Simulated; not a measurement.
Reactions of C2H6Cl2Si (`CC[SiH](Cl)Cl`).

Isolated molecules relaxed with PBE0-D4/def2-TZVP; ΔE leaves out vibrations. CBS: MP2 limit from def2 TZ/QZ plus the TZ coupled-cluster correction, frozen cores. This one scheme is used for every species, atoms too. Functionals use def2-TZVPP. B3LYP here is the variant with VWN-RPA as its local correlation; programs differ in this. No spin–orbit coupling; open shells (•) take unrestricted orbitals. Spin–orbit coupling would lower the free atoms: a little for C, Cl, Si. def2 core potentials past Kr. For I, Sn outer-core shells are correlated without core-valence functions, so the limit isn't a true one: a few kJ/mol of doubt a bond, and 10 to 20 or more in all where bonds break to atoms. Each species was taken in one conformer, which may not be the lowest.

| reaction | CCSD(T)/CBS(def2) (kJ/mol) |
| --- | --- |
| `CC[SiH](Cl)Cl` → 2 C• + 2 Cl• + 6 H• + Si• | 4003 |
| `CC[SiH](Cl)Cl` + HCl → `Cl[SiH](Cl)Cl` + `CC` | -89 |
| `CC[SiH](Cl)Cl` + HI → `Cl[SiH](Cl)I` + `CC` | ? |
| `CC[SiH](Cl)Cl` + NH₃ → `N[SiH](Cl)Cl` + `CC` | -59 |
| `CC[SiH](Cl)Cl` + H₂ → `C[SiH](Cl)Cl` + CH₄ | ? |
| `CC[SiH](Cl)Cl` → `[CH3]`• + `[CH2][SiH](Cl)Cl`• | 395 |
| `CC[SiH](Cl)Cl` → Cl₂ + `CC[SiH]` | 615 |
| `CC[SiH](Cl)Cl` + H₂O → `O[SiH](Cl)Cl` + `CC` | -101 |
| `CC[SiH](Cl)Cl` + `[SH][SnH2][Cl]` → `C[S][SnH2][Cl]` + `C[SiH](Cl)Cl` | ? |
| `CC[SiH](Cl)Cl` → `Cl[SiH2]Cl` + `C=C` | 154 |

Q: Fill in the missing values. (Best estimate.)

A: The calculation gave: `CC[SiH](Cl)Cl` + HI → `Cl[SiH](Cl)I` + `CC`: -75.6 kJ/mol; `CC[SiH](Cl)Cl` + H₂ → `C[SiH](Cl)Cl` + CH₄: -76.9 kJ/mol; `CC[SiH](Cl)Cl` + `[SH][SnH2][Cl]` → `C[S][SnH2][Cl]` + `C[SiH](Cl)Cl`: +2.7 kJ/mol.

Largest T1 diagnostic: 0.012, for Si•.

Wall times of runs on species here (2 to 11 atoms): PBE0-D4/def2-TZVPP single point (21 runs), 0.05 to 13 s each; PBE0-D4/def2-TZVP vibrational analysis (19 runs), 0.15 s to 5.9 min each. They ran on 2 to 4 threads of AMD EPYC 7R13 or Arm Neoverse V2 (where recorded). Some hosts were shared, so the times are rough. The program was a development build.
